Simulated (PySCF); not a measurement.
# A survey of 29Si NMR shifts

In vacuum, non-relativistic Hamiltonian, one conformer, rapidly exchanging positions averaged. Shieldings: GIAO PBE0/pcSseg-1; geometry from GFN2-xTB; PySCF 2.14.0 with density-fitted response routines.

Shieldings were converted by a linear fit to measured shifts: 29Si (scatter 8.9 ppm rms, 25.8 ppm with the 6 outliers that the fit left out vs TMS, solution or neat liquid). Occasional misses reach two or three times the rms, and more in compound classes unlike the fitted ones.

(1) Give the 29Si shifts of `[SiH3]C([SiH3])[SiH2]P`, `C=C(C=O)[Si@@H]([SiH2]C)[SiH2]P`, `N[SiH2]CC(N)=O`, `C#C/C=C(F)/C=C/[SiH3]`, `F/C=C\O[SiH2]CO[SiH3]`.

(2) Order these by 29Si shift, lowest first.
A. C=CC1=C[Si@H](F)C=C1
B. C#CC1=C[C@@H](F)[SiH2]C1
C. C#C/C=C(F)/C=C\[SiH3]

## Answers

(1) 
| compound | environment | δ (ppm) |
| --- | --- | --- |
| [SiH3:1][CH:2]([SiH3:3])[SiH2:4][PH2:5] | Si4: silicon bonded to C, P, 2 H | -44.4 |
| [SiH3:1][CH:2]([SiH3:3])[SiH2:4][PH2:5] | Si1/3: silicon bonded to C, 3 H (×2) | -64.4 |
| [CH2:1]=[C:2]([CH:3]=[O:4])[Si@@H:5]([SiH2:6][CH3:7])[SiH2:8][PH2:9] | Si6: silicon bonded to C, Si, 2 H | -63.6 |
| [CH2:1]=[C:2]([CH:3]=[O:4])[Si@@H:5]([SiH2:6][CH3:7])[SiH2:8][PH2:9] | Si5: silicon bonded to C, 2 Si, H | -70.4 |
| [CH2:1]=[C:2]([CH:3]=[O:4])[Si@@H:5]([SiH2:6][CH3:7])[SiH2:8][PH2:9] | Si8: silicon bonded to P, Si, 2 H | -79.9 |
| N[SiH2]CC(N)=O | silicon bonded to C, N, 2 H | -31.1 |
| C#C/C=C(F)/C=C/[SiH3] | silicon bonded to C, 3 H | -66.7 |
| [F:1]/[CH:2]=[CH:3]\[O:4][SiH2:5][CH2:6][O:7][SiH3:8] | Si5: silicon bonded to C, O, 2 H | -22.1 |
| [F:1]/[CH:2]=[CH:3]\[O:4][SiH2:5][CH2:6][O:7][SiH3:8] | Si8: silicon bonded to O, 3 H | -37.9 |

(2) C (-74.0 ppm, silicon bonded to C, 3 H), B (-32.2 ppm, silicon bonded to 2 C, 2 H, in a 5-membered ring), A (-2.0 ppm, silicon bonded to 2 C, F, H, in a 5-membered ring).

Timing: 8 timed runs behind this (PBE0/pcSseg-1 NMR shielding; inputs of 14 to 22 atoms) took 25 s to 3.2 min of wall time each (median 34 s), on one thread of various AMD EPYC, Arm Neoverse and Intel Xeon processors. The hosts were shared with other jobs.
